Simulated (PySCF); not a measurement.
Job file and geometry (Å, from PBE0-D3(BJ)/def2-SVP) of an NMR shielding run on Germanium monoselenide (SMILES [Ge-]#[Se+]), GIAO PBE0/pcSseg-1 NMR shielding, non-relativistic, gas phase in PySCF; density fitting, a coarse starting grid and PySCF grid level 2 are the driver's defaults:

```
$ OMP_NUM_THREADS=1 python probes_run.py task.json out

{"job": {"kind": "nmr", "xc": "PBE0", "basis": "pcSseg-1"}, "charge": 0, "multiplicity": 1}
Ge     1.094722    -0.086797     0.010071
Se    -1.045012    -0.000913    -0.032291
```

Problem. Write the output of this run.

Solution. 
```
coarse grid: 14752 points
cycle   1  E = -4477.4725942656  dE = -1.548e+00  |g| = 1.062e+00  |ddm| = 1.864e+00
cycle   2  E = -4476.8350029958  dE =  6.376e-01  |g| = 1.593e+00  |ddm| = 2.095e+00
cycle   3  E = -4477.4458232195  dE = -6.108e-01  |g| = 6.373e-01  |ddm| = 2.220e+00
cycle   4  E = -4477.5732013275  dE = -1.274e-01  |g| = 9.446e-02  |ddm| = 8.398e-01
cycle   5  E = -4477.5741164468  dE = -9.151e-04  |g| = 2.530e-02  |ddm| = 1.012e-01
cycle   6  E = -4477.5743679043  dE = -2.515e-04  |g| = 4.932e-03  |ddm| = 3.437e-02
cycle   7  E = -4477.5743709028  dE = -2.999e-06  |g| = 1.323e-03  |ddm| = 6.613e-03
final grid: 26112 points
cycle   8  E = -4477.5743580486  dE =  3.763e-06  |g| = 3.487e-03  |ddm| = 5.960e-03
cycle   9  E = -4477.5743340765  dE =  2.397e-05  |g| = 9.094e-03  |ddm| = 1.505e-02
cycle  10  E = -4477.5743625748  dE = -2.850e-05  |g| = 3.559e-04  |ddm| = 1.036e-02
cycle  11  E = -4477.5743626072  dE = -3.240e-08  |g| = 2.590e-05  |ddm| = 3.413e-04
cycle  12  E = -4477.5743626074  dE = -1.583e-10  |g| = 4.197e-06  |ddm| = 2.927e-05
converged SCF energy = -4477.5743626074

GIAO shielding tensors (ppm)
atom      isotropic    diamagn.    paramagn.     s11        s22        s33       span
  0 Ge     128.613    2756.282   -2627.669  -1189.232  -1189.222   2764.293   3953.524
  1 Se      79.211    3002.991   -2923.779  -1385.749  -1385.727   3009.111   4394.860
```

Problem. Turn these shieldings into chemical shifts. Chemical shifts δ = σref − σ; GeMe4 for 73Ge (1330.28 ppm); 77Se (1769.71 ppm) vs Me2Se, all at this level.

Solution. Averaging equivalent atoms: Ge 0: 1202; Se 1: 1690 ppm. 

Relativistic effects, spin–orbit coupling among them, are left out; they matter for Ge, Se and for the light atoms bonded to it.

Size and cost of the density-fitted run: 82 basis functions, 2.7 s wall time on 1 thread of an Arm Neoverse V2, shared host; peak memory 0.36 GiB.
